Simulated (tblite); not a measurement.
Compound: C₅H₉FNSi (doublet state).
SMILES: `C[C]1C=CN([SiH3])[C@@H]1F`

Calculated harmonic vibrations of the isolated species, GFN2-xTB (tblite), most abundant isotopes, no scaling. Against measured fundamentals such values can be off by several per cent, at times by over 20. Modes of hydrogen on silicon can be 10 to 20 % off. Open shells enter through the occupations alone, without spin polarisation, and single modes of such species can be off by tens of per cent.

Harmonic wavenumbers (cm⁻¹): 65.7, 87.6, 101.1, 147.3, 184.0, 194.5, 276.8, 397.4, 429.4, 507.4, 543.6, 568.6, 601.1, 666.2, 671.9, 736.2, 781.4, 794.4, 804.2, 845.3, 888.6, 928.6, 994.4, 1022.8, 1060.1, 1120.9, 1187.8, 1195.1, 1254.4, 1268.7, 1330.4, 1398.0, 1443.3, 1464.1, 1469.9, 1520.1, 2251.5, 2265.3, 2293.0, 2828.3, 2953.7, 2984.5, 3049.1, 3150.5, 3170.8.

A = 3362, B = 1256, C = 978.6 MHz; mass 130.049 u (most abundant isotopes); point group C1, symmetry number 1; spin multiplicity 2.

Question: What is the zero-point energy?

Answer: Half the sum of the wavenumbers: 26949 cm⁻¹ = 77.05 kcal/mol.

Question: What is S at 400 K and 1 bar for an ideal gas of classical rigid rotors and harmonic oscillators?

Answer: Translation 41.99, rotation 29.62, vibration 36.71, spin (R ln 2) 1.38: S = 109.7 cal/(mol K).

Question: And Cp and H(400 K) − H(0)?

Answer: Cp = 46.69 cal/(mol K), of which vibrations give 38.74 (their classical limit is 45 R = 89.4); H(400 K) − H(0) = 10.98 kcal/mol without the zero-point energy, 7.80 from vibrations.

Question: What must be added to the electronic energy to get the Gibbs energy at 400 K and 1 bar?

Answer: ZPE + [H(400 K) − H(0)] − T·S = 77.05 + 10.98 − 43.88 = 44.15 kcal/mol.

Question: Blend soft modes into free rotors: weight 1/[1 + (100 cm⁻¹/ν̃)⁴] for the oscillator and the rest for a rotor with moment μB/(μ + B), μ = h/(8π²ν), B = 10⁻⁴⁴ kg m². What vibrational entropy results?

Answer: 34.44 cal/(mol K) in place of 36.71, which changes −T·S at 400 K by +0.91 kcal/mol.

Question: How do the functions run with temperature in this model?

Answer: 
```csv
T (K),S (cal/(mol K)),Cp (cal/(mol K)),H − H(0) (kcal/mol),G − H(0) (kcal/mol),ln q(vib)
50,58.8,12.8,0.48,-2.46,0.33
100,69.4,18.0,1.26,-5.68,1.38
298.15,97.4,37.3,6.69,-22.35,6.17
373.15,106.5,44.4,9.75,-30.00,8.01
500,121.0,54.3,16.04,-44.44,11.11
750,145.7,67.7,31.43,-77.88,17.01
1000,166.4,76.1,49.47,-116.97,22.47
```

q(vib) and H(0) count from the zero-point level.

Question: Which modes carry the vibrational entropy at 400 K?

Answer: 65.7 cm⁻¹: 4.86; 87.6 cm⁻¹: 4.29; 101.1 cm⁻¹: 4.01; 147.3 cm⁻¹: 3.27; 184.0 cm⁻¹: 2.84; 194.5 cm⁻¹: 2.74 cal/(mol K); the other 39 give 14.70 together.

Hindered rotation and anharmonicity are outside this model. The structure is chiral; the term R ln 2 for an equal mix with its mirror image is left out.

Hardware: one thread, Arm Neoverse V2 (aarch64), shared host with 32 logical CPUs at a one-minute load of 17. Cost: 0.48 s. This covers the Hessian and the dipole derivatives.
